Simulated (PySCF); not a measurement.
C3H6OSi, SMILES O=C1CC[SiH2]1.

Geometry optimised at PBE-D3(BJ)/def2-SVP. The geometry has at least one imaginary mode, so it is a saddle point at that level. This is a generated structure with no PubChem entry under its InChIKey; it may be hypothetical.

Two levels are set side by side: PBE/def2-TZVP (PySCF) and B3LYP/def2-TZVP (PySCF). Same geometry, gas phase. Differences are taken from unrounded values.

```json
[
 {"quantity": "orbital gap (eV)", "B3LYP": "4.70"},
 {"quantity": "highest occupied level (eV)", "B3LYP": "-6.48"},
 {"quantity": "lowest empty level (eV)", "B3LYP": "-1.78"},
 {"quantity": "dipole moment (D)", "B3LYP": "2.83"},
 {"quantity": "mean polarisability (bohr³)", "B3LYP": "65.4"}
]
```

**Question.** What does PBE give, and how far is it from B3LYP? (Estimate from the structure and the level; the computed values follow.)

**Answer.** 
| quantity | PBE | PBE minus B3LYP |
|---|---|---|
| orbital gap (eV) | 2.74 | -1.95 |
| highest occupied level (eV) | -5.38 | 1.10 |
| lowest empty level (eV) | -2.63 | -0.85 |
| dipole moment (D) | 2.63 | -0.21 |
| mean polarisability (bohr³) | 67.8 | 2.4 |

Without exact exchange PBE keeps part of each electron's self-repulsion, which lifts occupied levels and narrows the gap. Loosely held outer electrons make PBE densities more polarisable. Differences between two approximate levels are no errors against the true value.

Rough cost on one machine, each run with all the roots and properties that it gave: B3LYP against PBE within a factor of 2.
